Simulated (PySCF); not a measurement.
## Substituent chemical shifts

Parent skeleton `[OH:1][c:2]1[cH:3][cH:4][cH:5][o:6]1`; one hydrogen on atom 5 is replaced by X. Hydrogens on one atom are averaged.

All values are calculated (PySCF 2.14.0 with density-fitted response routines): structure optimised with GFN2-xTB, shieldings: GIAO PBE0/pcSseg-1. Rapidly exchanging positions averaged, relativity neglected, one computed conformer, no solvent model.

δ = σ(ref) − σ, references computed at the same level: ¹⁷O (σref 336.08) vs H2O; ¹³C (σref 186.93) and ¹H (σref 31.72) vs TMS.

(1) Give δ (ppm) for X = propynyl, CF3, vinyl, NHCH3, OCHF2.

(2) Which position responds most, and to which substituents?

Results:

(1) 
```csv
X,SMILES,O1,C2,C3,C4,C5,O6,H(C3),H(C4)
propynyl,CC#Cc1ccc(O)o1,112.4,164.6,88.0,127.2,131.9,289.7,5.43,6.78
CF3,Oc1ccc(C(F)(F)F)o1,112.8,167.1,87.4,124.4,135.8,275.7,5.57,7.10
vinyl,C=Cc1ccc(O)o1,111.1,165.6,88.7,121.0,148.7,271.2,5.48,6.42
NHCH3,CNc1ccc(O)o1,98.7,157.7,85.5,86.2,153.7,264.6,5.26,5.05
OCHF2,Oc1ccc(OC(F)F)o1,101.4,157.7,86.5,94.5,150.1,265.9,5.47,5.76
```

(2) C4: from 86.2 ppm with NHCH3 to 127.2 ppm with propynyl.

Unscaled 17O shifts of doubly bonded oxygen tend to come out too high, by tens of ppm or more. Experimental scales use liquid or dissolved standards, which lie at an offset from isolated H2O (liquid H2O: subtract about 36 ppm).

Timing: 5 timed runs behind this (PBE0/pcSseg-1 NMR shielding; inputs of 13 to 15 atoms) took 35 to 82 s of wall time each (median 41 s), on one thread (processor not recorded).
